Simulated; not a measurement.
One change: `O=C(S)BF` becomes `[CH3][AlH][C](=O)S`.

PBE0-D4/def2-TZVP geometries, multiplicity 1. Each molecule was computed in one conformer, which needn't be the lowest.

```tsv
property	`O=C(S)BF`
HOMO–LUMO gap (B3LYP/def2-TZVPP) / eV	4.70
LUMO energy (B3LYP/def2-TZVPP) / eV	-2.72
HOMO energy (ωB97M-V/def2-TZVPP) / eV	-9.89
size of the dipole moment (ωB97M-V/def2-TZVPP) / D	2.94
HOMO–LUMO gap (ωB97M-V/def2-TZVPP) / eV	9.55
LUMO energy (ωB97M-V/def2-TZVPP) / eV	-0.35
```

**Question.** What does the change do to each property? (An estimate is asked.)

**Answer.** The program gave:
| property | `[CH3][AlH][C](=O)S` | shift |
| --- | --- | --- |
| HOMO–LUMO gap (B3LYP/def2-TZVPP) / eV | 4.03 | -0.67 |
| LUMO energy (B3LYP/def2-TZVPP) / eV | -2.47 | 0.25 |
| HOMO energy (ωB97M-V/def2-TZVPP) / eV | -8.86 | 1.03 |
| size of the dipole moment (ωB97M-V/def2-TZVPP) / D | 3.69 | 0.75 |
| HOMO–LUMO gap (ωB97M-V/def2-TZVPP) / eV | 8.40 | -1.15 |
| LUMO energy (ωB97M-V/def2-TZVPP) / eV | -0.46 | -0.11 |

With PBE0 the HOMO rises by 0.95 eV and the LUMO rises by 0.25 eV, so the gap narrows by about 0.70 eV. PBE moves the HOMO by 0.77 eV and ωB97M-V by 1.03 eV. Dipoles are sizes alone; their direction can turn.

B3LYP here is the variant with VWN-RPA as its local correlation; programs differ in this.

Wall-clock times of runs on species here (7 to 10 atoms): PBE0-D4/def2-TZVPP single point (2 runs), 3 to 3.1 s each on 2 to 4 threads; B97M-V/def2-TZVPP single point, 10 s on 2 threads; PBE0-D4/def2-TZVP relaxation (2 runs), 93 s to 1.7 min each on 2 to 4 threads; PBE0-D4/def2-TZVP vibrational analysis, 1.9 min on 2 threads. The processor was Arm Neoverse V1. The hosts were shared, and the program was a development build.
